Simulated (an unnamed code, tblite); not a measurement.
Cost and result up the ladder for NiI2(THF)2 (C8H16I2NiO2) (29 atoms). The state is a triplet with charge 0. Geometry: r2SCAN-D4/def2-SVP.

```xyz
29

Ni    0.654    0.599   -1.266
I    -1.093    1.610   -2.794
I     3.168    0.297   -1.232
O    -0.119   -1.191   -0.795
C     0.147   -2.219   -1.792
C    -1.070   -3.129   -1.743
C    -2.186   -2.150   -1.372
C    -1.500   -1.269   -0.345
H     1.102   -2.696   -1.531
H     0.248   -1.720   -2.773
H    -1.239   -3.642   -2.701
H    -0.950   -3.897   -0.960
H    -2.472   -1.542   -2.247
H    -3.088   -2.640   -0.975
H    -1.891   -0.243   -0.290
H    -1.498   -1.724    0.662
O     0.240    1.292    0.570
C     0.411    2.733    0.699
C     0.856    2.942    2.137
C     1.652    1.664    2.413
C     0.800    0.612    1.728
H    -0.545    3.206    0.430
H     1.186    3.048   -0.021
H     1.450    3.860    2.255
H    -0.016    3.010    2.809
H     2.640    1.712    1.927
H     1.797    1.458    3.484
H     1.359   -0.262    1.362
H    -0.043    0.280    2.359
```

The unnamed code on 2 threads of AMD EPYC 7R13 on a shared host and a share (18 GiB) of an NVIDIA H100 80GB HBM3; xTB runs through tblite. Times are rough, summed over both states, and most runs start from the orbitals of an earlier one. ωB97X-V/def2-TZVP serves as the yardstick here, not as an exact answer. The other state is a quartet, and no other spin of it was run.

In the def2 sets I takes a core potential; there is no spin–orbit coupling. The xTB rows come from tblite. LC-ωPBE has ω = 0.4 bohr⁻¹. Single mean-field runs in def2-TZVP are fitted with def2-universal-jkfit.

Raw xTB energies of ions are shifted by several eV, and xTB has no spin-polarisation term.

```csv
level,functions,wall time,vertical IE (eV),difference from ωB97X-V/def2-TZVP (eV)
GFN2-xTB,83,-,12.64,4.33
GFN1-xTB,99,-,12.20,3.90
LC-ωPBE/def2-TZVP,551,57 s,8.34,0.03
PBE0-D4/def2-TZVP (with forces),551,59 s,7.93,-0.38
BLYP-D4/def2-TZVP,551,72 s,7.07,-1.23
r2SCAN-D4/def2-TZVP,551,86 s,7.56,-0.75
ωB97X-V/def2-TZVP,551,93 s,8.31,0.00
PBE-D4/def2-TZVP (with forces),551,99 s,7.19,-1.12
```
